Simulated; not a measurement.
Results of a calculation; reference values are marked as such.
All-electron atom: Te+ in [Kr] 4d10 5s2 5p3. Code: a radial shooting solver on a logarithmic mesh with Libxc functionals. Model: non-relativistic Kohn-Sham, PBEsol, spin-polarised, spherical densities, point nucleus; open shells are filled with parallel spins first (spin-orbit coupling, left out, can overturn this in heavy ions); relativity is left out, which matters for an element this heavy.

Radial electron density D(r) = 4 pi r^2 rho(r):

```
   r/bohr * D(r) (the largest magnitude, 84.8, reaches the edge; | marks zero)
 0.002652 |   *
 0.003062 |     *
 0.003537 |      *
 0.004084 |        *
 0.004717 |          *
 0.005448 |             *
 0.006291 |                *
 0.007266 |                   *
 0.008391 |                       *
 0.009614 |                           *
   0.0111 |                               *
  0.01282 |                                  *
  0.01481 |                                      *
   0.0171 |                                        *
  0.01975 |                                         *
  0.02281 |                                         *
  0.02634 |                                        *
  0.03042 |                                       *
  0.03513 |                                     *
  0.04058 |                                    *
  0.04686 |                                     *
  0.05412 |                                         *
   0.0625 |                                             *
  0.07218 |                                                  *
  0.08336 |                                                      *
  0.09627 |                                                      *
   0.1112 |                                                   *
   0.1284 |                                             *
   0.1483 |                                         *
   0.1713 |                                       *
   0.1978 |                                         *
   0.2284 |                                            *
   0.2638 |                                             *
   0.3047 |                                         *
   0.3518 |                                *
   0.4063 |                      *
   0.4693 |               *
    0.542 |              *
   0.6259 |               *
   0.7228 |                *
   0.8348 |               *
   0.9564 |            *
    1.105 |        *
    1.276 |     *
    1.473 |   *
    1.701 |  *
    1.965 | *
    2.269 | *
    2.621 |*
    3.027 |*
    3.495 *
    4.037 *
    4.662 *
    5.384 *
    6.218 *
    7.181 *
    8.293 *
```

D(r) has 4 maxima, at r = 0.0212, 0.0903, 0.253, 0.734 bohr, and minima at 0.0399, 0.169, 0.533 bohr, inside which lie 2.00, 11.30, 28.95 electrons.

The run behind this took 0.26 s of wall time on one thread of Arm Neoverse N1. The host was shared with other jobs.
